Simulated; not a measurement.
Problem. Name a neutral molecule of C, N and H with HOMO energy (PBE0/def2-TZVPP) between -6.85 and -6.55 eV and LUMO energy (B3LYP/def2-TZVPP) between 0.60 and 0.90 eV (PBE0-D4/def2-TZVP geometry).

Solution. `NC1CCCCC1` (-6.71 eV, 0.60 eV); `CCCN` (-6.77 eV, 0.76 eV); `CCCCN` (-6.79 eV, 0.69 eV); `CC(C)CN` (-6.74 eV, 0.69 eV); `NC1CCCC1` (-6.68 eV, 0.74 eV). Other molecules can fit too; these were computed, each in one conformer that needn't be the lowest.

B3LYP here is the variant with VWN-RPA as its local correlation; programs differ in this.

Wall-clock times of runs on species here: PBE0-D4/def2-TZVP vibrational analysis (2 runs), 1.7 to 4.1 min each. They ran on 4 threads of Arm Neoverse V2 (where recorded). Some shared hosts; development build.
